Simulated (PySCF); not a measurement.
## 19F chemical shifts

- geometry: GFN2-xTB
- σ from GIAO-PBE0/pcSseg-1
- code: PySCF
- non-relativistic Hamiltonian, no solvent model, one averaged value for each set of equivalent atoms, one computed conformer

Shieldings were converted by a linear fit to measured shifts: 19F (scatter 6.0 ppm rms, 7.0 ppm with the 5 outliers that the fit left out vs CFCl3, solution or neat liquid, with a term for F on sp3 carbon). A few per cent of atoms miss by over 2 rms, more outside the fitted compound classes.

Problem. Give the 19F shifts of `FC(F)c1ccsc1`, `CS[SiH2]C1=CC[C@@H]1F`.

Solution. 
```csv
compound,environment,δ (ppm)
FC(F)c1ccsc1,fluorine of a CF2 group (×2),-97.1
CS[SiH2]C1=CC[C@@H]1F,fluorine on an sp3 carbon,-170.7
```

Problem. Match the shifts -62.7, -101.6, -164.4, -180.3, -223.0 ppm to `FC/C([SiH3])=C\[SiH3]`, `F/C=C(\[SiH3])C[SiH3]`, `CCC1=CS[C@@H](F)[SiH2]1`, `CO[C@@H]1C[C@]1(C(=O)Cl)C(F)(F)F`, `FC1C[SiH2][SiH2]C1`.

Solution. -62.7: CO[C@@H]1C[C@]1(C(=O)Cl)C(F)(F)F (fluorine of a CF3 group); -101.6: F/C=C(\[SiH3])C[SiH3] (vinylic fluorine); -164.4: FC1C[SiH2][SiH2]C1 (fluorine on an sp3 carbon); -180.3: CCC1=CS[C@@H](F)[SiH2]1 (fluorine on an sp3 carbon); -223.0: FC/C([SiH3])=C\[SiH3] (fluorine on an sp3 carbon).

Time and hardware: 7 timed runs behind this (PBE0/pcSseg-1 NMR shielding; inputs of 12 to 18 atoms) needed 20 to 60 s of wall time each (median 50 s), on one thread of various Arm Neoverse processors (where recorded). Some hosts were shared with other jobs.
